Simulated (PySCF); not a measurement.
**Why did this PySCF run fail?**

```python
from pyscf import gto, dft

mol = gto.M(
    atom='Cu 0 0 0; N 0 0 1.611',
    basis='6-31g',
    charge=0,
    spin=3,
    verbose=4,
)
mf = dft.UKS(mol, xc='m06')
mf.level_shift = 0.3
mf = mf.newton()
mf.kernel()
mf.dip_moment()
print('orbital energies (hartree):', [e[max(0, n-3):n+3].round(4) for e, n in zip(mf.mo_energy, mol.nelec)])
```

```bash
$ python input.py
```

The log, shortened:

```
Traceback (most recent call last):
  File "input.py", line 3, in <module>
    mol = gto.M(
          ^^^^^^
  File "pyscf/gto/mole.py", line 119, in M
    mol.build(*args, **kwargs)
  File "pyscf/gto/mole.py", line 2604, in build
    self.nelec
  File "pyscf/gto/mole.py", line 2392, in nelec
    raise RuntimeError('Electron number %d and spin %d are not consistent\n'
RuntimeError: Electron number 36 and spin 3 are not consistent
Note mol.spin = 2S = Nalpha - Nbeta, not 2S+1
```

**Question.** Which setting is at fault, why, and what does a mended input give?

**Answer.** The spin (2S) (3): the number of electrons and the number of unpaired electrons must both be even or both be odd. With this edit
```diff
-     spin=3,
+     spin=2,
```
the run finishes: E(SCF) = -1694.726346 Eh, 6 cycles, ⟨S²⟩ = 2.134, μz(SCF) = -3.34 D.

The bond length is a typed value, not an optimised one. No search for the lowest solution was made, and open d or f shells often end in a higher one.
